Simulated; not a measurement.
Kinetic energies: the exact non-interacting value of the Kohn-Sham orbitals and orbital-free approximations, in hartree. Species: No [Rn] 5f14 7s2; Dy38+ [Ar] 3d10; Tc+ [Kr] 4d5 5s1. Method: non-relativistic Kohn-Sham, exchange-only B88, spin-polarised, spherical densities, point nucleus; computed with a radial shooting solver on a logarithmic mesh with Libxc functionals. Every spin shell is full or empty, so the densities are truly spherical. Functionals are evaluated on that one density, not self-consistently.

functional	No	Dy38+	Tc+
exact	32789.9	10769.8	4204.63
Thomas-Fermi	31394	10231	3972.1
von Weizsacker	10691	4462.8	1837.6
TF + vW	42086	14694	5809.7
TF + vW/9	32582	10727	4176.3
TF + vW/5	33532	11124	4339.6
LC94	32803	10803	4208.0
revAPBEK	32847	10827	4218.8
Perdew 92	32584	10728	4176.7
Thakkar	32516	10732	4183.4
Pearson	32540	10691	4164.4
LKT	37554	12880	5060.8
PG1	36495	12446	4879.1
DePristo-Kress	32726	10786	4202.1
Ernzerhof	32642	10765	4189.2

Timing: 3 timed runs behind this took 0.12 to 0.29 s of wall time each, on one thread (processor not recorded).
